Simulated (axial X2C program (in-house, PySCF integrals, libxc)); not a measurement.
# AcS⁺: properties at the nuclei

Calculated with an axial X2C code built on PySCF integrals: two-component X2C with atomic mean-field Coulomb and Gaunt terms, Gaussian nuclei, basis Ac dyall-cv3z, S dyall-av3z with contracted cores.

R = 2.418 Å (near the PBE0 minimum at charge 1 of the determinant lowest at the starting distance; the state shown can have its own minimum elsewhere).

Determinant lowest in the PBE0 search, Ω = 0 (closed shell), highest spinor 63% S p, 24% Ac d, 7% Ac f:

```csv
level,qzz Ac (a.u.),qzz S (a.u.)
PBE0,-2.91,-0.70
HF,-0.45,-0.88
B3LYP,-3.54,-0.70
BHandHLYP,-2.36,-0.78
PBE50,-1.94,-0.75
```

Determinant 2.14 eV from it at PBE0 and this distance, Ω = 2 (⟨Sz⟩ = 1.00, ⟨Lz⟩ = 1.00 at PBE0), spin on the atoms Ac 0.52, S 0.48:

```tsv
level	Eeff magnitude (GV/cm)	Ws magnitude Ac (kHz)	A∥/gI Ac (MHz)	qzz Ac (a.u.)	A∥/gI S (MHz)	qzz S (a.u.)
PBE0	35.8	24.1	4270	-4.70	162	-2.27
HF	52.6	35.7	4230	-5.09	159	-2.39
B3LYP	39.9	26.9	4270	-4.85	170	-2.32
BHandHLYP	44.1	29.8	4390	-4.95	167	-2.35
PBE50	37.5	25.2	4380	-4.78	161	-2.29
```

Eeff is the effective electric field on the electron electric dipole moment in this Ω state and Ws the scalar–pseudoscalar constant of the nucleus named (defined with the proton number Z and per Ω); A∥ (defined per Ω) follows by multiplying with gI = μI/(I μN); qzz is the electric field gradient, eQq0 = 234.96 MHz × Q/barn × qzz. The operators were transformed with the bare-nucleus X2C matrices; with these basis sets, hyperfine constants and field gradients can be off by tens of per cent, and where levels differ in sign neither size nor sign is settled.

Problem. With Q(33S) = -0.0694 barn (Q from Pyykkö, Mol. Phys. 2018), turn the PBE0 values of the first state into constants in MHz.

Solution. eQq0(33S) = 234.96 × (-0.0694) × (-0.70) = 11.4 MHz.

Each state is one determinant with collinear spin, which with several unpaired electrons need not be a pure state. Unrestricted Hartree–Fock can overshoot spin polarisation at the nuclei. With several open shells hyperfine constants can be off by a factor of several. Open-shell Ω = 0 determinants with evenly filled partner blocks cannot be reached by this program, so the Ω shown need not be the lowest component. The search compared states at one distance, so a state with another bond length can lie lower. Where a field gradient or hyperfine factor spreads by more than a factor of two over the levels, a constant derived from it is not to be relied on. PBE0 term energies can be off by some tenths of an eV.

Cost: of two timed runs behind this (inputs of 2 atoms), the shorter took 7.8 s of wall time and the longer 14 s, on one thread of Arm Neoverse V2. The hosts were shared with other jobs.
